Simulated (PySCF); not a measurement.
Species: C7H7OPS.
SMILES with atom numbers: `[CH3:1][S:2][c:3]1[cH:4][cH:5][c:6]([CH:7]=[O:8])[p:9][cH:10]1` (hydrogens: H11, H12, H13 on C1; H14 on C4; H15 on C5; H16 on C7; H17 on C10)

The same species was optimised twice, with GFN2-xTB and with PBE0-D3(BJ)/def2-SVP (PySCF), and the same property calculations (PySCF, gas phase) were run on both structures.

```
     coordinate  GFN2-xTB  PBE0-D3(BJ)/def2-SVP  change
      C6–C7 (Å)     1.453                 1.477  +0.024
     C3–C10 (Å)     1.388                 1.406  +0.018
      C1–S2 (Å)     1.816                 1.798  -0.018
      C4–C5 (Å)     1.378                 1.390  +0.012
      S2–C3 (Å)     1.764                 1.756  -0.008
      C3–C4 (Å)     1.394                 1.402  +0.008
     P9–C10 (Å)     1.728                 1.724  -0.004
      C5–C6 (Å)     1.390                 1.395  +0.005
      C7=O8 (Å)     1.209                 1.205  -0.004
      C6–P9 (Å)     1.757                 1.754  -0.003
   C7–C6–P9 (°)     113.7                 117.9    +4.2
   C5–C6–C7 (°)     121.4                 118.1    -3.3
   C6–C7–O8 (°)     123.0                 125.3    +2.3
  C4–C3–C10 (°)     123.0                 121.7    -1.3
   C1–S2–C3 (°)     105.4                 104.3    -1.1
   C5–C6–P9 (°)     124.9                 124.0    -0.9
  C6–P9–C10 (°)      99.0                  99.9    +0.9
   S2–C3–C4 (°)     122.6                 123.4    +0.8
C1–S2–C3–C4 (°)        -1                    -1       0
C5–C6–C7–O8 (°)       180                   179      -1
```

Rotational constants: A = 2970, B = 513.1, C = 438.7 MHz (GFN2-xTB) against A = 2911, B = 506.2, C = 432.4 MHz (PBE0-D3(BJ)/def2-SVP). Atoms that the bonding makes alike are paired by their places after alignment.

On the GFN2-xTB structure: HOMO (eV) -6.74 [PBE0/pcSseg-1]; LUMO (eV) -2.42 [PBE0/pcSseg-1]; dipole (D) 5.83 [PBE0/pcSseg-1]; GIAO shielding of C1 (ppm) 167.8 [PBE0/pcSseg-1]; GIAO shielding of S2 (ppm) 457.9 [PBE0/pcSseg-1]; GIAO shielding of C3 (ppm) 27.2 [PBE0/pcSseg-1]; GIAO shielding of C4 (ppm) 61.8 [PBE0/pcSseg-1]; GIAO shielding of C5 (ppm) 42.8 [PBE0/pcSseg-1]; GIAO shielding of C6 (ppm) 19.7 [PBE0/pcSseg-1]; GIAO shielding of C7 (ppm) -8.9 [PBE0/pcSseg-1]; GIAO shielding of O8 (ppm) -310.4 [PBE0/pcSseg-1].

Q: What do these properties become on the PBE0-D3(BJ)/def2-SVP structure?

A: 
| property | level | on GFN2-xTB | on PBE0-D3(BJ)/def2-SVP | change |
| --- | --- | --- | --- | --- |
| HOMO (eV) | PBE0/pcSseg-1 | -6.74 | -6.78 | -0.04 |
| LUMO (eV) | PBE0/pcSseg-1 | -2.42 | -2.38 | +0.04 |
| dipole (D) | PBE0/pcSseg-1 | 5.83 | 5.92 | +0.09 |
| energy, GFN2-xTB geometry as zero (kcal/mol) | PBE0/pcSseg-1 | 0.0 | -1.2 | -1.2 |
| GIAO shielding of C1 (ppm) | PBE0/pcSseg-1 | 167.8 | 167.1 | -0.7 |
| GIAO shielding of S2 (ppm) | PBE0/pcSseg-1 | 457.9 | 464.0 | +6.1 |
| GIAO shielding of C3 (ppm) | PBE0/pcSseg-1 | 27.2 | 25.0 | -2.2 |
| GIAO shielding of C4 (ppm) | PBE0/pcSseg-1 | 61.8 | 59.1 | -2.7 |
| GIAO shielding of C5 (ppm) | PBE0/pcSseg-1 | 42.8 | 37.8 | -5.0 |
| GIAO shielding of C6 (ppm) | PBE0/pcSseg-1 | 19.7 | 20.3 | +0.6 |
| GIAO shielding of C7 (ppm) | PBE0/pcSseg-1 | -8.9 | -9.5 | -0.6 |
| GIAO shielding of O8 (ppm) | PBE0/pcSseg-1 | -310.4 | -314.8 | -4.4 |

The heavy atoms differ by 0.055 Å rms after alignment. Among bonds between heavy atoms C6–C7 changes most (+0.024 Å). Changes are differences of the printed values. Neither structure is proved a minimum here.

Conformer computed: `[CH3:1][S:2][c:3]1[cH:4][cH:5][c:6]([CH:7]=[O:8])[p:9][cH:10]1`: C1–S2–C3–C4 -1°, C5–C6–C7–O8 179°.

Wall times with 17 atoms in the input: PBE0/pcSseg-1 NMR shielding (2 runs), 49 s each; PBE0-D3(BJ)/def2-SVP geometry optimisation, 3.1 min. They ran on one thread of Arm Neoverse V1 (where recorded). Each time covers all that its run computed. Some hosts were shared, so the times are rough.
